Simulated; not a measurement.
Results of a calculation; reference values are marked as such.
Species: the polonium ion Po79+. Configuration: [He] 2s2 2p1. Code: a radial shooting solver on a logarithmic mesh with Libxc functionals. Model: Dirac Kohn-Sham, BLYP, spin-unpolarised, spherical densities, finite nucleus; open shells fill j = l - 1/2 first; Fermi nuclear charge, rms radius 5.5628 fm.

Unscreened Slater integrals over Kohn-Sham orbitals (cm^-1). Large and small components are both included. Empty in this configuration: 2p3/2.

\begin{tabular}{lr}
integral & value \\ \hline
F0(2p1/2,2p1/2) & 3961000 \\
F0(2p1/2,2s1/2) & 3476700 \\
G1(2p1/2,2s1/2) & 1738200 \\
F0(2p1/2,1s1/2) & 5513800 \\
G1(2p1/2,1s1/2) & 933330 \\
F0(2p1/2,2p3/2) & 3622800 \\
G2(2p1/2,2p3/2) & 1542900 \\
F0(2s1/2,2s1/2) & 3191700 \\
F0(2s1/2,1s1/2) & 4648500 \\
G0(2s1/2,1s1/2) & 596830 \\
F0(2s1/2,2p3/2) & 3249400 \\
G1(2s1/2,2p3/2) & 1824900 \\
F0(1s1/2,1s1/2) & 1.3532e+07 \\
F0(1s1/2,2p3/2) & 4576600 \\
G1(1s1/2,2p3/2) & 791570 \\
F0(2p3/2,2p3/2) & 3373400 \\
F2(2p3/2,2p3/2) & 1612000 \\
\end{tabular}

Time and hardware: the run behind this took 0.03 s on one thread (processor not recorded).
